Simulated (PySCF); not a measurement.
Someone meant to run HF/def2-SVP (PySCF) on CAuO, doublet, at a GFN2-xTB geometry (such geometries of metal compounds can be far from the true shape) (the multiplicity is a formal guess) (core potentials on Au).

The PySCF input:
```python
from pyscf import gto, scf

mol = gto.Mole()
mol.atom = '''
Au   -0.22153076   -0.21877232   -0.20724330
O     0.97783587    1.25527309    1.00733587
C     0.67694946    1.27823174    0.82816337
'''
mol.basis = 'def2-svp'
mol.ecp = {'Au': 'def2-svp'}
mol.charge = 0
mol.spin = 1
mol.verbose = 4
mol.build()

mf = scf.UHF(mol)
mf.kernel()
```

Output, abridged:

```
PySCF version 2.14.0

[INPUT] verbose = 4
[INPUT] num. atoms = 3
[INPUT] num. electrons = 33
[INPUT] charge = 0
[INPUT] spin (= nelec alpha-beta = 2S) = 1
[INPUT] symmetry False subgroup None
[INPUT] Mole.unit = angstrom
[INPUT] Symbol           X                Y                Z      unit          X                Y                Z       unit  Magmom
[INPUT]  1 Au    -0.221530760000  -0.218772320000  -0.207243300000 AA   -0.418632464567  -0.413419768436  -0.391633078151 Bohr   0.0
[INPUT]  2 O      0.977835870000   1.255273090000   1.007335870000 AA    1.847841989076   2.372122351637   1.903588909750 Bohr   0.0
[INPUT]  3 C      0.676949460000   1.278231740000   0.828163370000 AA    1.279249079572   2.415507912326   1.565001955697 Bohr   0.0

nuclear repulsion = 137.761174127762
number of shells = 24
number of NR pGTOs = 105
number of NR cGTOs = 60
basis = def2-svp
ecp = {'Au': 'def2-svp'}

******** <class 'pyscf.scf.uhf.UHF'> ********
method = UHF
initial guess = minao
damping factor = 0
level_shift factor = 0
DIIS = <class 'pyscf.scf.diis.CDIIS'>
diis_start_cycle = 1
diis_space = 8
diis_damp = 0
SCF conv_tol = 1e-09
SCF conv_tol_grad = None
SCF max_cycles = 50
direct_scf = True
direct_scf_tol = 1e-13
number electrons alpha = 17  beta = 16
Set gradient conv threshold to 3.16228e-05
init E= -228.617628879071

cycle= 1 E= -231.490383571466  delta_E= -2.87  |g|= 1.31  |ddm|= 7.59
cycle= 2 E= -225.62076435751  delta_E= 5.87  |g|= 3.55  |ddm|= 12.6
cycle= 3 E= -232.281408533139  delta_E= -6.66  |g|= 0.255  |ddm|= 12.1
cycle= 4 E= -232.338349968417  delta_E= -0.0569  |g|= 0.0709  |ddm|= 1.01
cycle= 5 E= -232.34353573873  delta_E= -0.00519  |g|= 0.0285  |ddm|= 0.27
cycle= 6 E= -232.345403601961  delta_E= -0.00187  |g|= 0.0198  |ddm|= 0.166
cycle= 7 E= -232.346358738345  delta_E= -0.000955  |g|= 0.00846  |ddm|= 0.139
cycle= 8 E= -232.346699999189  delta_E= -0.000341  |g|= 0.0045  |ddm|= 0.103
cycle= 9 E= -232.346869934261  delta_E= -0.00017  |g|= 0.00363  |ddm|= 0.0853
cycle= 10 E= -232.346985827428  delta_E= -0.000116  |g|= 0.00332  |ddm|= 0.068
cycle= 11 E= -232.347138382346  delta_E= -0.000153  |g|= 0.00297  |ddm|= 0.102
cycle= 12 E= -232.347363469928  delta_E= -0.000225  |g|= 0.00235  |ddm|=  0.2
cycle= 13 E= -232.347431943236  delta_E= -6.85e-05  |g|= 0.00174  |ddm|= 0.0854
cycle= 14 E= -232.347488175645  delta_E= -5.62e-05  |g|= 0.00102  |ddm|= 0.12
cycle= 15 E= -232.347501067762  delta_E= -1.29e-05  |g|= 0.00051  |ddm|= 0.0605
cycle= 16 E= -232.347502952331  delta_E= -1.88e-06  |g|= 0.000347  |ddm|= 0.0121
cycle= 17 E= -232.347504341587  delta_E= -1.39e-06  |g|= 0.000242  |ddm|= 0.0179
cycle= 18 E= -232.347504834056  delta_E= -4.92e-07  |g|= 0.000179  |ddm|= 0.0059
cycle= 19 E= -232.347505162324  delta_E= -3.28e-07  |g|= 6.11e-05  |ddm|= 0.0107
cycle= 20 E= -232.347505184229  delta_E= -2.19e-08  |g|= 2.55e-05  |ddm|= 0.00215
cycle= 21 E= -232.34750518669  delta_E= -2.46e-09  |g|= 1.57e-05  |ddm|= 0.000509
cycle= 22 E= -232.347505187345  delta_E= -6.56e-10  |g|= 7.24e-06  |ddm|= 0.000425
Extra cycle  E= -232.347505187446  delta_E= -1.01e-10  |g|= 4.74e-06  |ddm|= 3.32e-05
converged SCF energy = -232.347505187446  <S^2> = 0.87431168  2S+1 = 2.1206713
```

Q: Why isn't this the intended calculation, and what should change?

A: Atom 2 was placed far too close to atom 3. The run ends without an error, but with the wrong result: -232.34751 Eh against -247.39693 Eh for the correct input (15.05 Eh). Signs: nuclear repulsion 137.76 Eh in place of 79.35 Eh; <S^2> 0.87 in place of 0.78. Mend: move it back to a bonding distance.
```diff
 mol.atom = '''
-Au   -0.22153076   -0.21877232   -0.20724330
-O     0.97783587    1.25527309    1.00733587
-C     0.67694946    1.27823174    0.82816337
+    Au   -0.221531   -0.218772   -0.207243
+    O     1.679904    1.201703    1.425405
+    C     0.676949    1.278232    0.828163
 '''
```
